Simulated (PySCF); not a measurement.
PySCF input (MN15/def2-TZVPD):

```python
from pyscf import gto, scf, dft

mol = gto.M(
    atom='''
    Sr   -0.11955528   -0.42421036   -0.45772229
    F     0.12207594    1.64112377    0.30935921
    F     0.38271300    0.14998662    1.62324603
    ''',
    basis='def2-tzvpd',
    ecp='def2-tzvp',
    charge=1,
    spin=1,
    verbose=4,
)

mf = dft.UKS(mol, xc='mn15').density_fit(auxbasis='def2-universal-jkfit')
mf.grids.level = 4
mf.conv_tol = 1e-9
mf.max_cycle = 100
mf.max_memory = 1500
mf.kernel()
if not mf.converged:
    mf = mf.newton()
    mf.kernel(mf.make_rdm1())
for _ in range(2):
    mo, _, stable, _ = mf.stability(return_status=True)
    if stable:
        break
    mf.kernel(mf.make_rdm1(mo, mf.mo_occ))
mf.analyze()
```

Output:

```
ECP def2-tzvp not found for  F
PySCF version 2.14.0

[INPUT] verbose = 4
[INPUT] num. atoms = 3
[INPUT] num. electrons = 27
[INPUT] charge = 1
[INPUT] spin (= nelec alpha-beta = 2S) = 1
[INPUT] symmetry False subgroup None
[INPUT] Mole.unit = angstrom
[INPUT] Symbol           X                Y                Z      unit          X                Y                Z       unit  Magmom
[INPUT]  1 Sr    -0.119555280000  -0.424210360000  -0.457722290000 AA   -0.225926735946  -0.801641399603  -0.864969769209 Bohr   0.0
[INPUT]  2 F      0.122075940000   1.641123770000   0.309359210000 AA    0.230690092999   3.101274461814   0.584604181012 Bohr   0.0
[INPUT]  3 F      0.382713000000   0.149986620000   1.623246030000 AA    0.723222754311   0.283433634149   3.067490429488 Bohr   0.0

nuclear repulsion = 64.360419348977
number of shells = 41
number of NR pGTOs = 163
number of NR cGTOs = 113
basis = def2-tzvpd
ecp = def2-tzvp

******** <class 'pyscf.df.df_jk.DFUKS'> ********
method = DFUKS
initial guess = minao
damping factor = 0
level_shift factor = 0
DIIS = <class 'pyscf.scf.diis.CDIIS'>
diis_start_cycle = 1
diis_space = 8
diis_damp = 0
SCF conv_tol = 1e-09
SCF conv_tol_grad = None
SCF max_cycles = 100
direct_scf = False
number electrons alpha = 14  beta = 13
XC library pyscf.dft.libxc version 7.1.2
    S. Lehtola, C. Steigemann, M. J. T. Oliveira, and M. A. L. Marques,  SoftwareX 7, 1–5 (2018)
XC functionals = mn15
    H. S. Yu, X. He, S. L. Li, and D. G. Truhlar,  Chem. Sci. 7, 5032–5051 (2016)
    H. S. Yu, X. He, S. L. Li, and D. G. Truhlar,  Chem. Sci. 7, 5032–5051 (2016)
radial grids:
    Treutler-Ahlrichs [JCP 102, 346 (1995); DOI:10.1063/1.469408] (M4) radial grids

becke partition: Becke, JCP 88, 2547 (1988); DOI:10.1063/1.454033
pruning grids: <function nwchem_prune>
grids dens level: 4
symmetrized grids: False
atomic radii adjust function: <function treutler_atomic_radii_adjust>
small_rho_cutoff = 0
Set gradient conv threshold to 3.16228e-05
tot grids = 89800
******** <class 'pyscf.df.df.DF'> ********
auxbasis = def2-universal-jkfit
init E= -228.447979813795
  alpha nocc = 14  HOMO = -0.598169013967254  LUMO = -0.274527005547803
  beta  nocc = 13  HOMO = -0.653294003531857  LUMO = -0.598169013967251

WARN: HOMO -0.598169013967254 >= LUMO -0.598169013967251

[...]
  beta  nocc = 13  HOMO = -0.593794400982042  LUMO = -0.345558485653715
  HOMO = -0.593794400982  LUMO = -0.345558485654  gap/eV = 6.75484
Extra cycle  E= -230.052047773279  delta_E= -1.71e-12  |g|= 1.62e-06  |ddm|= 2.38e-06
converged SCF energy = -230.052047773279  <S^2> = 0.75639643  2S+1 = 2.0063862
uhf_internal: lowest eigs of H = [0.10826186 0.1511677  0.18445223]
<class 'pyscf.df.df_jk.DFUKS'> wavefunction is stable in the internal stability analysis
**** SCF Summaries ****
Total Energy =                        -230.052047773279185
Nuclear Repulsion Energy =              64.360419348977018
One-electron Energy =                 -453.380252423959234
Two-electron Energy =                  158.967785301703032
Two-electron Coulomb Energy =          183.811756642318727
DFT Exchange-Correlation Energy =      -24.843971340615681
HOMO-LUMO gap [eV] =                     6.754843316027147
**** MO energy ****
                             alpha | beta                alpha | beta
MO #1   energy= -24.4506211381168  | -24.4380676071997  occ= 1 | 1
MO #2   energy= -24.450335052398   | -24.4378008512065  occ= 1 | 1
MO #3   energy= -1.86853160604548  | -1.8689910040099   occ= 1 | 1
MO #4   energy= -1.37812114485214  | -1.34925383686184  occ= 1 | 1
MO #5   energy= -1.32961356070191  | -1.29459626385754  occ= 1 | 1
MO #6   energy= -1.15560746686738  | -1.15572210938699  occ= 1 | 1
MO #7   energy= -1.14823269128241  | -1.14732748821551  occ= 1 | 1
MO #8   energy= -1.13728705957298  | -1.13568503323507  occ= 1 | 1
MO #9   energy= -0.714120061951498 | -0.633728672881635 occ= 1 | 1
MO #10  energy= -0.652498178129436 | -0.631347335407353 occ= 1 | 1
MO #11  energy= -0.649675219089889 | -0.614480946084768 occ= 1 | 1
MO #12  energy= -0.63490212505578  | -0.596785267959429 occ= 1 | 1
MO #13  energy= -0.617822082514195 | -0.593794400982042 occ= 1 | 1
MO #14  energy= -0.602890087523477 | -0.345558485653715 occ= 1 | 0
MO #15  energy= -0.20552548421437  | -0.205703925441167 occ= 0 | 0
MO #16  energy= -0.15335203319195  | -0.153357935324009 occ= 0 | 0
MO #17  energy= -0.152774570367478 | -0.152173325218839 occ= 0 | 0
MO #18  energy= -0.151014194636787 | -0.151087574546166 occ= 0 | 0
MO #19  energy= -0.144848023405533 | -0.144514598232313 occ= 0 | 0
MO #20  energy= -0.135878177078295 | -0.135615312936581 occ= 0 | 0
MO #21  energy= -0.101533914631627 | -0.101035005344471 occ= 0 | 0
MO #22  energy= -0.0756047448900141 | -0.0735725179738689 occ= 0 | 0
MO #23  energy= -0.0512927414900669 | -0.0509110556639457 occ= 0 | 0
MO #24  energy= -0.0428794442165563 | -0.042390749842427 occ= 0 | 0
MO #25  energy= -0.00957639554882317 | -0.00940025417474157 occ= 0 | 0
MO #26  energy= -0.0094087281455947 | -0.0092452374370002 occ= 0 | 0
MO #27  energy= -0.00853368178148516 | -0.00816279705430006 occ= 0 | 0
MO #28  energy= -0.00602316370086228 | -0.00402649074573166 occ= 0 | 0
MO #29  energy= -0.00322471506548303 | -0.00305137909751356 occ= 0 | 0
MO #30  energy= 0.011088578143575  | 0.0112453108999625 occ= 0 | 0
MO #31  energy= 0.0204305405873452 | 0.0210670958352975 occ= 0 | 0
MO #32  energy= 0.0787376129482393 | 0.0809121172415834 occ= 0 | 0
MO #33  energy= 0.0837545696630519 | 0.0853705569564973 occ= 0 | 0
MO #34  energy= 0.0907052894892564 | 0.0911200192100489 occ= 0 | 0
MO #35  energy= 0.100849993965601  | 0.101784045451173  occ= 0 | 0
MO #36  energy= 0.104468409015337  | 0.104799102482032  occ= 0 | 0
MO #37  energy= 0.104917528784004  | 0.111420524569865  occ= 0 | 0
MO #38  energy= 0.145839231420275  | 0.149471545135171  occ= 0 | 0
MO #39  energy= 0.245370268624901  | 0.247738817610952  occ= 0 | 0
MO #40  energy= 0.259919342422875  | 0.263149266516797  occ= 0 | 0
MO #41  energy= 0.366456731387416  | 0.370114533745932  occ= 0 | 0
MO #42  energy= 0.388910248015752  | 0.389979886664406  occ= 0 | 0
MO #43  energy= 0.396381986043773  | 0.396704668863254  occ= 0 | 0
MO #44  energy= 0.406327175330078  | 0.406424392717486  occ= 0 | 0
MO #45  energy= 0.411215356290239  | 0.411324197938286  occ= 0 | 0
MO #46  energy= 0.411840944389224  | 0.411757261753008  occ= 0 | 0
MO #47  energy= 0.424803497191728  | 0.427016729941012  occ= 0 | 0
MO #48  energy= 0.468899820589289  | 0.468500628988519  occ= 0 | 0
MO #49  energy= 0.474188970923413  | 0.483100006299817  occ= 0 | 0
MO #50  energy= 0.482645509431465  | 0.484953442526094  occ= 0 | 0
MO #51  energy= 0.532188669295586  | 0.533314816547179  occ= 0 | 0
MO #52  energy= 0.55406392172957   | 0.561385244162892  occ= 0 | 0
MO #53  energy= 0.575329450609609  | 0.589653831772264  occ= 0 | 0
MO #54  energy= 0.581376076270936  | 0.595477447195834  occ= 0 | 0
MO #55  energy= 0.602892974472969  | 0.612704730737136  occ= 0 | 0
MO #56  energy= 0.641319044210372  | 0.64514838256138   occ= 0 | 0
MO #57  energy= 0.641875295265906  | 0.646546826363027  occ= 0 | 0
MO #58  energy= 0.690244532995891  | 0.71016135139483   occ= 0 | 0
MO #59  energy= 0.72704948166555   | 0.727643971810199  occ= 0 | 0
MO #60  energy= 0.732795515270553  | 0.734000433118669  occ= 0 | 0
MO #61  energy= 0.746837737353132  | 0.751077099363793  occ= 0 | 0
MO #62  energy= 0.768950892984487  | 0.775267339920081  occ= 0 | 0
MO #63  energy= 0.984974879349368  | 0.990124197566101  occ= 0 | 0
MO #64  energy= 0.985365150484069  | 0.993316428045709  occ= 0 | 0
MO #65  energy= 1.04540142933207   | 1.04965092153642   occ= 0 | 0
MO #66  energy= 1.28973779051124   | 1.3037072542402    occ= 0 | 0
MO #67  energy= 1.32311530752505   | 1.32649705527791   occ= 0 | 0
MO #68  energy= 2.08449295691336   | 2.113231910151     occ= 0 | 0
MO #69  energy= 2.10930134468734   | 2.12994856645556   occ= 0 | 0
MO #70  energy= 2.12806168489265   | 2.14059716111511   occ= 0 | 0
MO #71  energy= 2.13538316577384   | 2.15232695358673   occ= 0 | 0
MO #72  energy= 2.13554237844474   | 2.15344258031549   occ= 0 | 0
MO #73  energy= 2.14583316332992   | 2.1565371912859    occ= 0 | 0
MO #74  energy= 2.14955076320559   | 2.1719324517693    occ= 0 | 0
MO #75  energy= 2.17218251565558   | 2.17969192405221   occ= 0 | 0
MO #76  energy= 2.2187796436806    | 2.23268563724287   occ= 0 | 0
MO #77  energy= 2.33590414451924   | 2.37815472688835   occ= 0 | 0
MO #78  energy= 3.15363953698695   | 3.16467125823193   occ= 0 | 0
MO #79  energy= 3.15857388678123   | 3.16567263896174   occ= 0 | 0
MO #80  energy= 3.16052811952189   | 3.20774091226705   occ= 0 | 0
MO #81  energy= 3.30019397266586   | 3.32342428747937   occ= 0 | 0
MO #82  energy= 3.41258506307513   | 3.44189974704531   occ= 0 | 0
MO #83  energy= 3.41303155423504   | 3.48018825266771   occ= 0 | 0
MO #84  energy= 3.97147784422583   | 3.99166580694238   occ= 0 | 0
MO #85  energy= 3.97981192471796   | 3.99834290625491   occ= 0 | 0
MO #86  energy= 6.55082621938364   | 6.58933429848499   occ= 0 | 0
MO #87  energy= 6.55957755965337   | 6.59378010838557   occ= 0 | 0
MO #88  energy= 6.56073080976921   | 6.59568047659128   occ= 0 | 0
MO #89  energy= 6.57948144277988   | 6.59837701898001   occ= 0 | 0
MO #90  energy= 6.58032765467963   | 6.60017810516027   occ= 0 | 0
MO #91  energy= 6.58050576955191   | 6.60106134025844   occ= 0 | 0
MO #92  energy= 6.58654191543949   | 6.60161960985956   occ= 0 | 0
MO #93  energy= 6.59237164905145   | 6.60495107011603   occ= 0 | 0
MO #94  energy= 6.59582189041044   | 6.60541419304451   occ= 0 | 0
MO #95  energy= 6.61291420837824   | 6.60600665944855   occ= 0 | 0
MO #96  energy= 6.61584091318532   | 6.62742543349255   occ= 0 | 0
MO #97  energy= 6.6224849948059    | 6.63151566824807   occ= 0 | 0
MO #98  energy= 6.64085777817046   | 6.64382889261243   occ= 0 | 0
MO #99  energy= 6.67248755574641   | 6.71915553375007   occ= 0 | 0
MO #100 energy= 7.99267667624712   | 8.06952417914583   occ= 0 | 0
MO #101 energy= 8.06054772231786   | 8.10296901862054   occ= 0 | 0
MO #102 energy= 8.08860387830491   | 8.12179573575431   occ= 0 | 0
MO #103 energy= 8.10252641876491   | 8.12642469093125   occ= 0 | 0
MO #104 energy= 8.10807439313817   | 8.13535320241933   occ= 0 | 0
[...]
```
